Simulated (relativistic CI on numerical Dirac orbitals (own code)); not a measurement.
Calculated at this level of theory: Dirac-Coulomb-Breit CI, orbitals from a KLI potential per configuration, model QED, unscaled Slater integrals (own radial code, finite nucleus).

CI space (outside the closed core [Ne]): 3s, 3p, 3d, 4s, 4p, 4d, 4f, 5s, 5p, 5d, 5f, 5g, 6s, 6p, 6d, 7s, 7p. Levels of other configurations are missing.

At this charge energies of transitions that change n are usually good to better than 1 %, and those within a shell (Δn = 0) to a few per cent.

Outline of the computed level scheme of Ra LXXVIII. Lowest level of each configuration: 3s 2S_1/2 at 0.00 eV; 3p 2P°_1/2 at 212.21 eV; 3d 2D_3/2 at 1306.90 eV; 4s 2S_1/2 at 4994.06 eV; 4p 2P°_1/2 at 5081.08 eV; 4d 2D_3/2 at 5522.36 eV; 4f 2F°_5/2 at 5647.70 eV; 5s 2S_1/2 at 7206.03 eV; 5p 2P°_1/2 at 7249.45 eV.

Some strong electric-dipole decays among the lowest 15 levels: 4f 2F°_7/2 → 3d 2D_5/2 (5.2e+14 s⁻¹); 4f 2F°_5/2 → 3d 2D_3/2 (5.1e+14 s⁻¹); 4d 2D_5/2 → 3p 2P°_3/2 (2.6e+14 s⁻¹); 4d 2D_3/2 → 3p 2P°_1/2 (1.9e+14 s⁻¹); 4p 2P°_1/2 → 3s 2S_1/2 (1.5e+14 s⁻¹); 4s 2S_1/2 → 3p 2P°_3/2 (1.3e+14 s⁻¹); 5p 2P°_1/2 → 3s 2S_1/2 (8.0e+13 s⁻¹); 4p 2P°_3/2 → 3s 2S_1/2 (6.6e+13 s⁻¹).

Cost: the run behind this needed 0.74 s of wall time on one thread (processor not recorded).
